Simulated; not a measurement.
**1,2-elimination**

Start structure (C2H6BFO, closed shell), relaxed at PBE0-D4/def2-TZVP:

```tsv
atom	x (Å)	y (Å)	z (Å)
B1	-0.3105	0.2248	-0.3569
O2	0.4310	-0.2511	0.6634
C3	1.3592	-1.3054	0.4748
C4	-1.3374	1.3813	-0.1533
H5	-1.3662	1.7356	0.8768
F6	-0.1511	-0.3166	-1.5749
H7	1.9619	-1.1537	-0.4231
H8	0.8406	-2.2635	0.3916
H9	2.0105	-1.3284	1.3480
H10	-1.0963	2.2245	-0.8078
H11	-2.3415	1.0525	-0.4386
```

The step: C₂H₆BFO ([CH3][O][B]([CH3])[F]) → CH₂BF ([CH2][B][F]) + CH₄O ([CH3][OH]) (still joined by a long B–O bond); bonds formed: O2–H5; bonds broken: C4–H5; bonds weakened to dative contacts: B1–O2. Computed with an electronic-structure code (basis: def2-TZVPP and def2-QZVPP); correlated methods freeze the cores. Extrapolation: Hartree–Fock as exp(−7.88 √X), correlation as X^−2.97. Energies below are by CCSD(T) at an estimated basis limit (MP2 extrapolated from triple and quadruple zeta, plus CCSD(T) − MP2 in triple zeta).

Problem. What are the electronic barrier and the energy of the step, from the start structure to the end structure? (To be estimated.)

Solution. The calculation gives: Barrier 3.721 eV; step energy 3.092 eV (uphill); reverse barrier, their difference, 0.629 eV. Barrier and step energy count from the start structure, the reverse barrier from the end structure.

The saddle point: One imaginary mode of 1365i cm⁻¹.
```csv
pair,start (Å),saddle (Å),end (Å)
O2–H5,2.69,1.14,0.97
B1–O2,1.35,1.53,1.58
C4–H5,1.09,1.62,2.45
```

Zero-point energy (harmonic, PBE0-D4): ZPE is 2.353 eV at the start and 2.209 eV at the saddle, so the barrier goes from 3.721 to 3.578 eV.

T1 diagnostic: at most 0.013. The start structure is not quite a true minimum (one mode of 30i cm⁻¹).

Labels in which every atom is bracketed show which atoms are joined, not bond orders.

For scale, one of the runs: CCSD(T)/def2-TZVPP, 239 basis functions, launched by `dft run in.yaml --threads 4 --pin off --events-out ev --progress --plain --max-ram 9574MiB`. Hardware: 4 CPU threads of an Arm Neoverse V2, shared host. Wall time 2.2 min; peak host memory 4.9 GiB.
